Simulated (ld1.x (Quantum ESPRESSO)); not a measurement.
# oxygen: excitation energies, all-electron against TM

- Element: O
- Generator: ld1.x (Quantum ESPRESSO) 7.5
- Type: norm-conserving Troullier–Martins (Kleinman–Bylander form)
- Functional: BLYP
- Relativity: scalar-relativistic
- Frozen core: [He]
- Valence charge: 6
- Reference configuration: 2s2 2p4
- Partial waves: 2s (bound): rc 0.75 bohr; 2p (bound): rc 1.80 bohr; 3d channel at 0.4 Ry: rc 1.40 bohr
- Local potential: all-electron potential smoothed inside 0.60 bohr (lloc = -1)
- Core correction: a·sin(br)/r model core inside 0.70 bohr

Energies are relative to the spin-unpolarised reference configuration 2s2 2p4; without spin polarisation the order of configurations can differ from experiment.

```
valence configuration  charge  ΔE all-electron (eV)  error AE − PS (meV)
              2s2 2p3      +1                16.428                  +43
              2s2 2p2      +2                50.037                 +400
              2s2 2p1      +3               103.974                +1637
            2s2 2p3.5    +0.5                 6.283                 +5.8
              2s2 2p0      +4               181.006                +4620
              2s1 2p4      +1                31.522                  -98
            2s2 2p4.3    -0.3                -2.121                 +0.7
```

ld1.x printed “convergence not achieved” for 7 of the counted tests; their residual had stalled under 1e-8, short of the target of 1e-14.

Run time: the calculation behind this needed 3 s of wall time on one thread (processor not recorded).
